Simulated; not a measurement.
C₈H₁₁Ga⁺, that is GaMe2Ph with one electron fewer. Charge 1, multiplicity 2. Geometry PBE-D4/def2-SVP, that of the neutral singlet; atoms count from 1.

```xyz
20

Ga    0.320   -0.587   -1.423
C    -1.199   -1.073   -2.602
H    -1.994   -0.299   -2.573
H    -1.658   -2.021   -2.246
H    -0.887   -1.223   -3.655
C     2.222   -0.804   -1.944
H     2.816   -1.242   -1.116
H     2.662    0.192   -2.166
H     2.345   -1.437   -2.845
C    -0.082    0.151    0.366
C     0.952    0.587    1.228
C     0.671    1.116    2.498
C    -0.660    1.212    2.936
C    -1.705    0.784    2.100
C    -1.415    0.262    0.830
H     2.004    0.511    0.902
H     1.491    1.451    3.153
H    -0.885    1.624    3.932
H    -2.750    0.860    2.442
H    -2.247   -0.064    0.183
```

Q: Estimate the Mulliken populations from the PBE0/def2-TZVP orbitals of the program.

A: 
```json
{"atom": "Ga1", "charge (e)": "0.44", "spin (α − β)": "0.02"}
{"atom": "C2", "charge (e)": "-0.53", "spin (α − β)": "0.09"}
{"atom": "H3", "charge (e)": "0.17", "spin (α − β)": "0.00"}
{"atom": "H4", "charge (e)": "0.18", "spin (α − β)": "0.01"}
{"atom": "H5", "charge (e)": "0.19", "spin (α − β)": "0.00"}
{"atom": "C6", "charge (e)": "-0.53", "spin (α − β)": "0.09"}
{"atom": "H7", "charge (e)": "0.17", "spin (α − β)": "0.00"}
{"atom": "H8", "charge (e)": "0.18", "spin (α − β)": "0.01"}
{"atom": "H9", "charge (e)": "0.19", "spin (α − β)": "0.00"}
{"atom": "C10", "charge (e)": "0.01", "spin (α − β)": "0.38"}
{"atom": "C11", "charge (e)": "-0.10", "spin (α − β)": "0.02"}
{"atom": "C12", "charge (e)": "-0.12", "spin (α − β)": "0.01"}
{"atom": "C13", "charge (e)": "0.02", "spin (α − β)": "0.37"}
{"atom": "C14", "charge (e)": "-0.12", "spin (α − β)": "0.01"}
{"atom": "C15", "charge (e)": "-0.10", "spin (α − β)": "0.02"}
{"atom": "H16", "charge (e)": "0.18", "spin (α − β)": "0.00"}
{"atom": "H17", "charge (e)": "0.19", "spin (α − β)": "0.00"}
{"atom": "H18", "charge (e)": "0.20", "spin (α − β)": "-0.02"}
{"atom": "H19", "charge (e)": "0.19", "spin (α − β)": "0.00"}
{"atom": "H20", "charge (e)": "0.18", "spin (α − β)": "0.00"}
```
Mulliken values and Mayer orders depend strongly on the basis.

Q: Where does the spin sit?

A: Summed by element: Ga 0.02, C 0.99, H -0.02, of 1 unpaired in all. Largest on single atoms: C10 0.38, C13 0.37, C6 0.09.

Q: And the Mayer bond orders between bonded heavy atoms (over 0.3)?

A: Ga1–C2 0.96 (1.98 Å); Ga1–C6 0.96 (1.98 Å); Ga1–C10 0.89 (1.98 Å); C10–C11 1.24 (1.42 Å); C10–C15 1.24 (1.42 Å); C11–C12 1.53 (1.40 Å); C12–C13 1.28 (1.40 Å); C13–C14 1.28 (1.40 Å); C14–C15 1.53 (1.40 Å).
